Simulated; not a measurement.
Task: Valence configurations of neutral uranium (all share [Rn]). All-electron calculation, scalar-relativistic Kohn-Sham, BLYP, spin-polarised, spherical densities, finite nucleus; open shells are filled with parallel spins first (spin-orbit coupling, left out, can overturn this in heavy ions); Fermi nuclear charge, rms radius 5.8571 fm. Program: a radial shooting solver on a logarithmic mesh with Libxc functionals. Order these by energy: 5f4.5 6d0.5 7p1; 5f4 7s2; 5f4.5 6d1 7p0.5; 5f3 6d3; 5f3 6d1 7s2; 5f3 7s2 7p1; 5f2.5 6d1 7s0.5 7p2; 5f4 6d1 7s1; 5f3 6d0.5 7s2 7p0.5.

Result: From the lowest, in eV above it: 5f4 7s2 0.000; 5f3 6d1 7s2 0.377; 5f3 6d0.5 7s2 7p0.5 1.150; 5f4 6d1 7s1 1.616; 5f3 7s2 7p1 2.126; 5f3 6d3 3.600; 5f4.5 6d1 7p0.5 4.716; 5f4.5 6d0.5 7p1 4.962; 5f2.5 6d1 7s0.5 7p2 6.979. NIST lists [Rn] 5f3 6d1 7s2 as the ground configuration; this level of theory puts 5f4 7s2 lower, by 0.377 eV. The energies are those of spherical high-spin densities, not of single terms. No valid solution was reached for [Rn] 5f4.5 6d1 7s0.5.

Cost: 10 timed runs behind this (1 unconverged or failed) lasted 0.35 to 1.9 s of wall time each (median 0.36 s), on one thread (processor not recorded).
